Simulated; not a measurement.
PBE against PBE0 for hexafluorodisilane (SMILES F[Si](F)(F)[Si](F)(F)F), multiplicity 1. Each level is taken at its own relaxed geometries (where no basis is named, def2-TZVP; DFT functionals carry a dispersion term only where D3 is named).

The structure compared is the lowest at PBE0 among those that both levels reach and that pass the checks made (modes over 15 cm⁻¹, clear bonding, no singlet with degenerate open orbitals and, where defined, T1 under 0.022 for singlets or 0.03 for open shells and <S²> within 0.1 of the pure value). Its geometry at PBE0:

```xyz
8

F      1.8244    -0.6700    -1.1642
Si     1.1574    -0.0644     0.1268
F      1.7693     1.3648     0.3743
F      1.5314    -0.9802     1.3514
Si    -1.1575     0.0645    -0.1269
F     -1.7693    -1.3650    -0.3730
F     -1.8245     0.6712     1.1636
F     -1.5315     0.9792    -1.3523
```
Charge 0, spin multiplicity 1.

| quantity | PBE | PBE0 | PBE − PBE0 |
|---|---|---|---|
| mean F–Si bond (Å) | 1.594 | 1.574 | +0.019 |
| mean Si–Si bond (Å) | 2.342 | 2.332 | +0.010 |
| highest mode (cm⁻¹) | 946 | 994 | -48 |
| harmonic zero-point energy (kcal/mol) | 11.84 | 12.44 | -0.60 |

The ab initio and DFT runs are restricted. Only some starts were tried; other isomers or loose complexes may lie lower. Modes are matched by rank, not by symmetry. 

PBE0 is itself an approximate functional, so these are differences between two approximations. Differences are taken before rounding.
Bonds are judged by distance (1.2 times the sum of covalent radii, 1.32 for bridging hydrogen, 1.5 where pieces are held stiffly; atoms across a flat four-ring of two O, N, S or halogen bridges, and doubly bridged s-block atoms, are not joined).
